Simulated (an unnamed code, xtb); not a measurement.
Relative energy of two isomers of CH5AlO2

Structure X is `C1[O][AlH2-][OH+]1`, a singlet and structure Y is `C[O][AlH][OH]`, a singlet. Both are isolated molecules in the gas phase, relaxed with r2SCAN-D4/def2-SVP; the shapes shown needn't be the lowest conformers.

X (Å):

```
atom    x (Å)   y (Å)    z (Å)
   C  -0.8615  1.0996   1.1125
  Al  -0.5157  3.2586   0.0872
   O  -1.5411  2.2527   1.1830
   O   0.3700  1.4689   0.2992
   H  -0.4760  0.7262   2.0813
   H  -1.3639  0.2774   0.5567
   H  -0.9522  3.3230  -1.4441
   H   0.3184  4.4235   0.7654
   H   0.5002  0.8775  -0.4578
```

Y (Å):

| atom | x (Å) | y (Å) | z (Å) |
| --- | --- | --- | --- |
| C | 0.6096 | 2.2475 | 0.0686 |
| Al | -0.3702 | 1.7391 | -2.6502 |
| O | 0.4825 | 2.3341 | -1.3146 |
| O | -1.6061 | 0.5770 | -2.5465 |
| H | -0.0948 | 1.5231 | 0.5243 |
| H | 1.6326 | 1.9357 | 0.3485 |
| H | 0.4256 | 3.2302 | 0.5406 |
| H | -0.0033 | 2.2886 | -4.0700 |
| H | -1.9640 | 0.1319 | -1.7755 |

**Question.** Estimate which is lower in electronic energy at CCSD(T)/def2-TZVP, and by roughly how much.

**Answer.** The CCSD(T)/def2-TZVP calculation puts structure Y lower, by 36.8 kcal/mol.

Level by level:

| level | geometry | E(Y) − E(X) (kcal/mol) | departure from the last row (kcal/mol) | job, with rough time for the two |
| --- | --- | --- | --- | --- |
| r2SCAN-D4/def2-SVP | r2SCAN-D4/def2-SVP | −31.6 | +5.2 | optimisation, 63 s |
| HF/def2-TZVP | r2SCAN-D4/def2-SVP | −38.3 | −1.5 | part of the CCSD(T) run |
| MP2/def2-TZVP | r2SCAN-D4/def2-SVP | −39.0 | −2.1 | part of the CCSD(T) run |
| CCSD(T)/def2-TZVP | r2SCAN-D4/def2-SVP | −36.8 |  | single point, 64 s |

As drawn, Y has 1 C–H in place of 1 C–O, 1 Al–H. Structure X has a 4-membered ring, Y no ring.

The levels shown agree on the order. The largest departure from CCSD(T)/def2-TZVP is that of r2SCAN-D4/def2-SVP, 5.2 kcal/mol. Levels run at GFN2-xTB geometries aren't shown.

With harmonic frequencies from r2SCAN-D4/def2-SVP (ideal gas, rigid rotor, one conformer each, 298.15 K, 1 atm): the zero-point term adds +0.9 kcal/mol; ΔH is −35.0 and ΔG −37.5 kcal/mol.

The correlated steps freeze 8 core orbitals. Mirror images aren't counted in ΔG. Run with the unnamed code; the last row on 2 threads of Arm Neoverse V1 on a shared host.
